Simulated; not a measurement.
Basis sets compared for [Co(CO)4]- (CoC4O4⁻). Total charge -1; singlet. Geometry r2SCAN-D4/def2-SVPD. The program on 4 threads of Arm Neoverse V1 on a shared host; times are rough, and most runs start from earlier orbitals.

```csv
atom,x (Å),y (Å),z (Å)
Co1,-0.0012,-0.0001,-0.0007
C2,0.1124,1.5269,0.8649
O3,0.1891,2.5402,1.4406
C4,-1.6104,-0.6776,0.2139
O5,-2.6787,-1.1273,0.3569
C6,1.1978,-1.1202,0.6328
O7,1.9949,-1.8628,1.0538
C8,0.2981,0.2708,-1.7128
O9,0.4980,0.4502,-2.8494
```

The restricted singlet is unstable towards broken spin symmetry in Hartree–Fock (as tested in another run); at PBE-D4/def2-SVPD, PBE-D4/def2-TZVPD, PBE0-D4/def2-SVPD, PBE0-D4/def2-TZVPD this wasn't settled.

```json
{"level": "PBE-D4/def2-SVPD", "functions": "206", "energy (Eh)": "-1835.1405", "HOMO (eV)": "-1.08", "LUMO (eV)": "3.20", "wall time": "3.8 s"}
{"level": "PBE0-D4/def2-SVPD", "functions": "206", "energy (Eh)": "-1835.0298", "HOMO (eV)": "-2.09", "LUMO (eV)": "3.73", "wall time": "5.5 s"}
```

**Question.** Estimate the rows for PBE-D4/def2-TZVPD (with forces), PBE0-D4/def2-TZVPD.

**Answer.** 
```csv
level,functions,energy (Eh),HOMO (eV),LUMO (eV),wall time
PBE-D4/def2-TZVPD (with forces),356,-1835.8258,-1.02,3.05,8 s
PBE0-D4/def2-TZVPD,356,-1835.7148,-2.02,3.47,12 s
```
